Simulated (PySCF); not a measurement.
## Structure from 2D NMR

Compound of formula C6H12OSi. Correlations simulated from computed shifts and the bond graph:

HSQC (one-bond C–H):
```
  δH     δC
4.72  106.7
4.06  106.7
3.90   71.6
3.42   60.6
2.12   28.7
1.24   25.3
```

COSY cross peaks (H two or three bonds apart, from the bond graph; peaks can be absent where the dihedral angle is near 90°):
```
  δH    δH
4.72  4.06
3.90  3.25
3.90  2.68
3.90  1.24
3.25  2.68
3.25  1.24
2.68  1.24
```

HMBC (two and three bonds, from the bond graph):
```
  δH                        δC
4.72         157.7, 28.7, 25.3
4.06         157.7, 28.7, 25.3
3.90         157.7, 60.6, 25.3
3.42                      71.6
3.25         157.7, 71.6, 25.3
2.68         157.7, 71.6, 25.3
2.12        157.7, 106.7, 25.3
1.24  157.7, 106.7, 71.6, 28.7
```

Carbons without hydrogens: δ 157.7.

PySCF 2.14 calculation with GIAO PBE0/pcSseg-1 shieldings and GFN2-xTB geometry; gas phase, non-relativistic Hamiltonian, single conformer, rapidly exchanging positions averaged.

δ = σ(ref) − σ, references computed at the same level: TMS for $^{1}$H (σ = 31.72 ppm), $^{13}$C (σ = 186.93 ppm).

Exchangeable hydrogens are left out of these lists.

Q: Assemble the structure.

A: `InChI=1S/C6H12OSi/c1-4(2)5-6(7-3)8-5/h5-6H,1,8H2,2-3H3/t5-,6+/m0/s1`.

Mapped SMILES: `[CH2:1]=[C:2]([CH3:3])[C@@H:4]1[SiH2:5][C@H:6]1[O:7][CH3:8]`. Each H is labelled by its parent atom. Ha(Si5) is cis to C2 on the ring; Ha(C1) is cis to C3; Hb(Si5) is trans to C2 on the ring; Hb(C1) is trans to C3.

δC 157.7 is C2, a fully substituted alkene carbon. δC 106.7 is C1, a terminal =CH2 carbon (δH 4.72, 4.06). δC 71.6 is C6, a three-membered-ring carbon (δH 3.90). δC 60.6 is C8, a methyl carbon bonded to O (δH 3.42). δC 28.7 is C3, an allylic methyl carbon (δH 2.12). δC 25.3 is C4, a three-membered-ring carbon (δH 1.24). HMBC from δH 4.72 reaches the proton-free carbon C2. HMBC from δH 4.06 reaches the proton-free carbon C2. HMBC from δH 3.90 reaches the proton-free carbon C2. HMBC from δH 3.25 reaches the proton-free carbon C2. COSY links 4.72–4.06, 3.90–3.25, 3.90–2.68, 3.90–1.24, 3.25–2.68, 3.25–1.24.

The shifts were computed for this structure.

Shifts are as computed. Against solution values, carbons near 30 ppm lie about +3 ppm off and those near 130 ppm about +5 ppm. Of 1211 compounds with measured shifts, 218 miss one by over three times the rms of a fit or turn the order of signals round; such compounds aren't used in these exercises.

The PBE0/pcSseg-1 NMR shielding run behind this (20 atoms in its input) needed 1.8 min on one thread of Intel Xeon at 2.5 GHz, with a peak memory of 0.92 GiB. The host was shared, so the time is rough.
